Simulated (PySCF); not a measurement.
# A series of derivatives of O1[SiH2]O[SiH2]O[SiH2]1

Parent skeleton `[O:1]1[SiH2:2][O:3][SiH2:4][O:5][SiH2:6]1`; one hydrogen on atom 2 is replaced by X. Hydrogens on one atom are averaged.

Method: coordinates at the PBE0-D3(BJ)/def2-SVP level, GIAO PBE0/pcSseg-1 shieldings, in PySCF 2.14.0 with density-fitted response routines (no solvent, equivalent nuclei averaged, relativity neglected, single conformer).

Chemical shifts δ = σref − σ; 17O (σref 334.56) vs H2O; TMS for 29Si (σref 351.99) and 1H (σref 31.27), all at this level.

Parent (X = H): O1/O3 84.0, Si2 -32.8, Si4/Si6 -32.8, O5 84.0, H(Si2) 5.22, H(Si4)/H(Si6) 5.22 ppm. Effects are Δδ = δ(X) − δ(H), positive for deshielding.

Task: Give Δδ (ppm) for X = C(S)CH3, CN, CH=NMe.

Result: 
```csv
X,SMILES,O1/O3,Si2,Si4/Si6,O5,H(Si2),H(Si4)/H(Si6)
C(S)CH3,CC(=S)[SiH]1O[SiH2]O[SiH2]O1,+13.1,-37.9,-0.4,-1.3,-0.25,-0.09
CN,N#C[SiH]1O[SiH2]O[SiH2]O1,+9.7,-33.5,+3.5,+0.4,-0.49,+0.04
CH=NMe,C/N=C/[SiH]1O[SiH2]O[SiH2]O1,+6.7,-6.1,-0.1,-0.5,-0.29,+0.03
```

Task: Which position responds most, and to which substituents?

Result: Si2: from -37.9 ppm with C(S)CH3 to -6.1 ppm with CH=NMe.

Experimental scales use liquid or dissolved standards, which lie at an offset from isolated H2O (liquid H2O: subtract about 36 ppm).

Time and hardware: 4 timed runs behind this (PBE0/pcSseg-1 NMR shielding; inputs of 12 to 18 atoms) needed 29 to 91 s of wall time each, on one thread of Arm Neoverse N1 or Intel Xeon at 2.5 GHz (where recorded). Some hosts were shared with other jobs, which can slow a run.
